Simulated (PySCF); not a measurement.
NO (SMILES [N]=O), doublet, at a GFN2-xTB geometry; B3LYP/STO-3G (PySCF).

This input is right and runs as meant.

Here is a job for PySCF.
```python
from pyscf import gto, scf, dft

mol = gto.M(
    atom='''
N    -0.000000   -0.000000   -0.616237
O     0.000000    0.000000    0.539208
''',
    basis='sto-3g',
    charge=0,
    spin=1,
    verbose=4,
)

mf = dft.UKS(mol)
mf.xc = 'b3lyp'
mf.kernel()
```

It converges to -128.11833 Eh.

Edit:
```diff
     atom='''
-N    -0.000000   -0.000000   -0.616237
-O     0.000000    0.000000    0.539208
+N    -0.00000000   -0.00000000   -0.61623737
+O     0.00000000    0.00000000
 ''',
```

Q: Predict the outcome of the edited job.

A: The z coordinate of atom 2 was lost. The program stops before any SCF cycle: `ValueError: Coordinates error in O     0.00000000    0.00000000`.

Edit:
```diff
 mf.xc = 'b3lyp'
-mf.kernel()
+mf.kernel
+print('E =', mf.e_tot)
```

Q: What does the program do after this edit?

A: mf.kernel was named but not called. No SCF is run; the script ends without an error and prints an energy of 0.

Edit:
```diff
     atom='''
-N    -0.000000   -0.000000   -0.616237
-O     0.000000    0.000000    0.539208
+N    -0.00000000   -0.00000000   -0.61623737
+O     0,00000000    0.00000000    0.53920770
 ''',
```

Q: What happens when this is run?

A: A coordinate of atom 2 has a decimal comma. The run ends without an error, but with the wrong result: -124.41904 Eh against -128.11833 Eh for the correct input (3.70 Eh). Signs: nuclear repulsion 48.09 Eh in place of 25.65 Eh.

Edit:
```diff
 ''',
-    basis='sto-3g',
+    basis='sto-g3',
     charge=0,
```

Q: What happens when this is run?

A: The basis name is misspelt as sto-g3. The program stops before any SCF cycle: `pyscf.lib.exceptions.BasisNotFoundError: sto-g3`.
